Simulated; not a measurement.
Species: Tc II. Configuration: [Kr] 4d3 5s2 5p1 (not the ground configuration).

Calculated with a radial shooting solver on a logarithmic mesh with Libxc functionals: scalar-relativistic Kohn-Sham, PBE, spin-unpolarised, spherical densities, point nucleus.

Energy parts (hartree):
total: -4284.77487
kinetic: 4424.51494
electron-nucleus: -10300.94179
Hartree: 1719.20566
exchange-correlation: -127.55368

Orbitals (lengths in bohr, moments of r in powers of bohr; r(max) is where P^2 peaks; r(90%) holds 90 % of the orbital's charge):
1s: occ. 2; eigenvalue (hartree) -767.5585; <r^2> 0.001586; r(max) 0.02228; <1/r> 44.71; r(90%) 0.0614
2s: occ. 2; eigenvalue (hartree) -110.0829; <r^2> 0.02638; r(max) 0.1262; <1/r> 10.09; r(90%) 0.231
2p: occ. 6; eigenvalue (hartree) -98.58966; <r^2> 0.02076; r(max) 0.1008; <1/r> 9.793; r(90%) 0.212
3s: occ. 2; eigenvalue (hartree) -19.71534; <r^2> 0.1975; r(max) 0.3723; <1/r> 3.480; r(90%) 0.613
3p: occ. 6; eigenvalue (hartree) -15.94283; <r^2> 0.2016; r(max) 0.3657; <1/r> 3.312; r(90%) 0.628
3d: occ. 10; eigenvalue (hartree) -9.84082; <r^2> 0.1909; r(max) 0.3114; <1/r> 3.083; r(90%) 0.636
4s: occ. 2; eigenvalue (hartree) -3.31358; <r^2> 1.239; r(max) 0.9458; <1/r> 1.305; r(90%) 1.52
4p: occ. 6; eigenvalue (hartree) -2.26664; <r^2> 1.511; r(max) 1.016; <1/r> 1.170; r(90%) 1.69
4d: occ. 3; eigenvalue (hartree) -0.77622; <r^2> 2.749; r(max) 1.221; <1/r> 0.8717; r(90%) 2.37
5s: occ. 2; eigenvalue (hartree) -0.53682; <r^2> 8.725; r(max) 2.463; <1/r> 0.4637; r(90%) 4.04
5p: occ. 1; eigenvalue (hartree) -0.33582; <r^2> 13.04; r(max) 2.942; <1/r> 0.3765; r(90%) 4.98

The highest occupied level is 5p at -9.138 eV. Summed over all electrons, <r^2> = 53.97 bohr^2, which gives a Langevin (diamagnetic) susceptibility term of -42.7 x 10^-6 cm^3/mol.

Time and hardware: the calculation behind this took 0.12 s (wall time) on one thread (processor not recorded).
